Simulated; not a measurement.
`[OH][AlH][CH2]O[SiH3]` and `[OH][AlH][CH2][SeH]` differ in one atom or group.

PBE0-D4/def2-TZVP geometries, multiplicity 1. Each molecule was computed in one conformer, which needn't be the lowest.

Scalar relativity is left out up to krypton.

```json
{"property": "LUMO energy (ωB97M-V/def2-TZVPP) / eV", "`[OH][AlH][CH2]O[SiH3]`": "1.01"}
{"property": "HOMO–LUMO gap (PBE0/def2-TZVPP) / eV", "`[OH][AlH][CH2]O[SiH3]`": "6.59"}
{"property": "HOMO–LUMO gap (B3LYP/def2-TZVPP) / eV", "`[OH][AlH][CH2]O[SiH3]`": "6.22"}
{"property": "HOMO energy (ωB97M-V/def2-TZVPP) / eV", "`[OH][AlH][CH2]O[SiH3]`": "-9.62"}
{"property": "LUMO energy (B3LYP/def2-TZVPP) / eV", "`[OH][AlH][CH2]O[SiH3]`": "-0.93"}
{"property": "size of the dipole moment (ωB97M-V/def2-TZVPP) / D", "`[OH][AlH][CH2]O[SiH3]`": "0.90"}
```

Give the same properties after the change, and the shifts. (Best estimate.)

The calculation gave: 
| property | `[OH][AlH][CH2][SeH]` | shift |
| --- | --- | --- |
| LUMO energy (ωB97M-V/def2-TZVPP) / eV | 1.26 | 0.25 |
| HOMO–LUMO gap (PBE0/def2-TZVPP) / eV | 6.42 | -0.17 |
| HOMO–LUMO gap (B3LYP/def2-TZVPP) / eV | 5.95 | -0.27 |
| HOMO energy (ωB97M-V/def2-TZVPP) / eV | -9.00 | 0.62 |
| LUMO energy (B3LYP/def2-TZVPP) / eV | -0.70 | 0.23 |
| size of the dipole moment (ωB97M-V/def2-TZVPP) / D | 0.79 | -0.11 |

With PBE0 the HOMO rises by 0.48 eV and the LUMO rises by 0.31 eV, so the gap narrows by about 0.17 eV. PBE moves the HOMO by 0.29 eV and ωB97M-V by 0.62 eV. Dipoles are sizes alone; their direction can turn.

B3LYP here is the variant with VWN-RPA as its local correlation; programs differ in this.

Spin–orbit coupling is left out; it splits and shifts lone-pair levels of the heavy atoms by tenths of an eV.

Positive LUMOs are unbound, so they and the gaps depend on the basis.

Wall-clock times of runs on species here (9 to 12 atoms): PBE0-D4/def2-TZVPP single point (2 runs), 2.5 to 2.9 s each; B97M-V/def2-TZVPP single point, 8.5 s; wB97M-V/def2-TZVPP single point (2 runs), 9.5 to 15 s each; PBE0-D4/def2-TZVP relaxation (2 runs), 23 to 34 s each; PBE0-D4/def2-TZVP vibrational analysis, 2 min. They ran on 4 threads of AMD EPYC 7B13 or Arm Neoverse V1 (where recorded). Some hosts were shared with other jobs. The program was a development build.
